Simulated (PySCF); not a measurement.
Lowest triplet excitation (TDA) (eV) of eight silicon and germanium compounds: TDDFT-PBE beside TDDFT-CAM-B3LYP, computed with PySCF for isolated molecules in the bases named; differences from unrounded values. The eight are the first of their class met in an unordered collection, after screening for sound electronic states; none was chosen by its value. Each molecule has one DFT geometry for both levels.

```json
[
 {"molecule": "C₂H₇NOSi₂, SMILES [SiH2]1O[SiH2]N=C1C", "basis": "def2-SVPD", "TDDFT-CAM-B3LYP": "3.35"},
 {"molecule": "C₃H₆F₂Si, SMILES C/C(F)=C/[SiH2]F", "basis": "def2-SVPD", "TDDFT-CAM-B3LYP": "4.16"},
 {"molecule": "ClGeH₃Se, SMILES [GeH3][Se]Cl", "basis": "def2-SVPD", "TDDFT-CAM-B3LYP": "1.92"},
 {"molecule": "CH5F3Si2, SMILES [SiH](F)(F)[Si@H](C)F", "basis": "def2-SVPD", "TDDFT-CAM-B3LYP": "5.59"},
 {"molecule": "Si(H)2(Et)(NH2) (C2H9NSi), SMILES C([SiH2]N)C", "basis": "def2-SVPD", "TDDFT-CAM-B3LYP": "6.02"},
 {"molecule": "C4H9NSi, SMILES C#CCC[SiH2]N", "basis": "def2-SVPD", "TDDFT-CAM-B3LYP": "5.34"},
 {"molecule": "C₂H₇NOSi₂, SMILES N[Si@]1(O)C=C[SiH2]1", "basis": "def2-SVPD", "TDDFT-CAM-B3LYP": "4.20"},
 {"molecule": "Si(F)2(NCO)(OH) (CHF₂NO₂Si), SMILES N(=C=O)[Si](F)(O)F", "basis": "def2-SVPD", "TDDFT-CAM-B3LYP": "6.56"}
]
```

### Question
Estimate the TDDFT-PBE values and say how TDDFT-PBE differs from TDDFT-CAM-B3LYP over the set. (An estimate is asked for; the answer gives what the named calculation found.)

### Answer

| molecule | TDDFT-PBE | difference |
|---|---|---|
| C₂H₇NOSi₂, SMILES [SiH2]1O[SiH2]N=C1C | 3.16 | -0.19 |
| C₃H₆F₂Si, SMILES C/C(F)=C/[SiH2]F | 4.21 | 0.05 |
| ClGeH₃Se, SMILES [GeH3][Se]Cl | 1.79 | -0.13 |
| CH5F3Si2, SMILES [SiH](F)(F)[Si@H](C)F | 5.02 | -0.57 |
| Si(H)2(Et)(NH2) (C2H9NSi), SMILES C([SiH2]N)C | 5.33 | -0.69 |
| C4H9NSi, SMILES C#CCC[SiH2]N | 5.21 | -0.13 |
| C₂H₇NOSi₂, SMILES N[Si@]1(O)C=C[SiH2]1 | 3.84 | -0.35 |
| Si(F)2(NCO)(OH) (CHF₂NO₂Si), SMILES N(=C=O)[Si](F)(O)F | 6.41 | -0.14 |
TDDFT-PBE lies below TDDFT-CAM-B3LYP in 7 and above it in 1 of the eight; the mean signed difference is -0.27 and the largest -0.69 eV.
